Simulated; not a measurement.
The numbers below are computed, except where a source is named.
All-electron atom: Es+ in [Hg] 5f11 6p5.5 7s1.5 (fractional occupations, a model configuration).

Code: a radial shooting solver on a logarithmic mesh with Libxc functionals. Model: scalar-relativistic Kohn-Sham, r2SCAN, spin-polarised, spherical densities, finite nucleus; open shells are filled with parallel spins first (spin-orbit coupling, left out, can overturn this in heavy ions); meta-GGA in the generalised Kohn-Sham scheme; Fermi nuclear charge, rms radius 5.85 fm (estimated from 0.836 A^(1/3) + 0.57 fm).

Energy parts (eV):
| part | energy |
|---|---|
| total | -919688.99 |
| kinetic | 1117710.31 |
| electron-nucleus | -2360698.78 |
| Hartree | 337993.99 |
| exchange-correlation | -14694.51 |

Orbitals (lengths in bohr, moments of r in powers of bohr; <r^-3> diverges for s and p1/2; r(max) is where P^2 peaks):
1s up: occ. 1; eigenvalue (eV) -139145.2; <1/r> 140.8; <r> 0.01220; r(max) 0.007063
1s down: occ. 1; eigenvalue (eV) -139145.1; <1/r> 140.8; <r> 0.01220; r(max) 0.007063
2s up: occ. 1; eigenvalue (eV) -26823.61; <1/r> 33.28; <r> 0.05114; r(max) 0.04295
2s down: occ. 1; eigenvalue (eV) -26823.60; <1/r> 33.28; <r> 0.05114; r(max) 0.04295
2p up: occ. 3; eigenvalue (eV) -21660.59; <1/r> 26.56; <r^-3> 65370; <r> 0.04873; r(max) 0.03756
2p down: occ. 3; eigenvalue (eV) -21660.56; <1/r> 26.56; <r^-3> 65370; <r> 0.04873; r(max) 0.03756
3s up: occ. 1; eigenvalue (eV) -6950.940; <1/r> 12.18; <r> 0.1321; r(max) 0.1222
3s down: occ. 1; eigenvalue (eV) -6950.339; <1/r> 12.18; <r> 0.1321; r(max) 0.1222
3p up: occ. 3; eigenvalue (eV) -5537.629; <1/r> 10.32; <r^-3> 16360; <r> 0.1381; r(max) 0.1268
3p down: occ. 3; eigenvalue (eV) -5536.986; <1/r> 10.32; <r^-3> 16360; <r> 0.1381; r(max) 0.1268
3d up: occ. 5; eigenvalue (eV) -4443.785; <1/r> 9.472; <r^-3> 1685; <r> 0.1263; r(max) 0.1042
3d down: occ. 5; eigenvalue (eV) -4443.287; <1/r> 9.472; <r^-3> 1685; <r> 0.1263; r(max) 0.1042
4s up: occ. 1; eigenvalue (eV) -1859.098; <1/r> 5.332; <r> 0.2840; r(max) 0.2712
4s down: occ. 1; eigenvalue (eV) -1858.799; <1/r> 5.330; <r> 0.2840; r(max) 0.2712
4p up: occ. 3; eigenvalue (eV) -1397.520; <1/r> 4.600; <r^-3> 4475; <r> 0.3089; r(max) 0.2933
4p down: occ. 3; eigenvalue (eV) -1397.330; <1/r> 4.599; <r^-3> 4472; <r> 0.3089; r(max) 0.2933
4d up: occ. 5; eigenvalue (eV) -978.7172; <1/r> 4.147; <r^-3> 426.7; <r> 0.3195; r(max) 0.2958
4d down: occ. 5; eigenvalue (eV) -978.4745; <1/r> 4.147; <r^-3> 426.5; <r> 0.3195; r(max) 0.2959
4f up: occ. 7; eigenvalue (eV) -553.2426; <1/r> 3.804; <r^-3> 97.89; <r> 0.3101; r(max) 0.2540
4f down: occ. 7; eigenvalue (eV) -552.7316; <1/r> 3.804; <r^-3> 97.86; <r> 0.3101; r(max) 0.2541
5s up: occ. 1; eigenvalue (eV) -433.1781; <1/r> 2.444; <r> 0.5804; r(max) 0.5548
5s down: occ. 1; eigenvalue (eV) -431.5228; <1/r> 2.450; <r> 0.5795; r(max) 0.5542
5p up: occ. 3; eigenvalue (eV) -286.8894; <1/r> 2.085; <r^-3> 1124; <r> 0.6567; r(max) 0.6198
5p down: occ. 3; eigenvalue (eV) -284.6576; <1/r> 2.090; <r^-3> 1131; <r> 0.6555; r(max) 0.6189
5d up: occ. 5; eigenvalue (eV) -144.2585; <1/r> 1.752; <r^-3> 90.31; <r> 0.7593; r(max) 0.6911
5d down: occ. 5; eigenvalue (eV) -141.6130; <1/r> 1.756; <r^-3> 90.92; <r> 0.7580; r(max) 0.6898
5f up: occ. 7; eigenvalue (eV) -14.5828; <1/r> 1.190; <r^-3> 10.73; <r> 1.126; r(max) 0.8452
5f down: occ. 4; eigenvalue (eV) -12.0113; <1/r> 1.177; <r^-3> 10.54; <r> 1.148; r(max) 0.8454
6s up: occ. 1; eigenvalue (eV) -69.2776; <1/r> 1.041; <r> 1.276; r(max) 1.166
6s down: occ. 1; eigenvalue (eV) -66.8021; <1/r> 1.034; <r> 1.283; r(max) 1.168
6p up: occ. 3; eigenvalue (eV) -34.8109; <1/r> 0.8050; <r^-3> 172.9; <r> 1.606; r(max) 1.412
6p down: occ. 2.5; eigenvalue (eV) -32.9607; <1/r> 0.7952; <r^-3> 167.1; <r> 1.622; r(max) 1.420
7s up: occ. 1; eigenvalue (eV) -10.5497; <1/r> 0.3610; <r> 3.446; r(max) 3.042
7s down: occ. 0.5; eigenvalue (eV) -9.6217; <1/r> 0.3507; <r> 3.551; r(max) 3.106

The highest occupied level is 7s down at -9.622 eV. The electron density at the nucleus is 1.255e+07 e/bohr^3 (large components only). The density falls to 0.001 e/bohr^3 at r = 4.62 bohr.

Time and hardware: the calculation behind this needed 0.36 s (wall time) on one thread (processor not recorded).
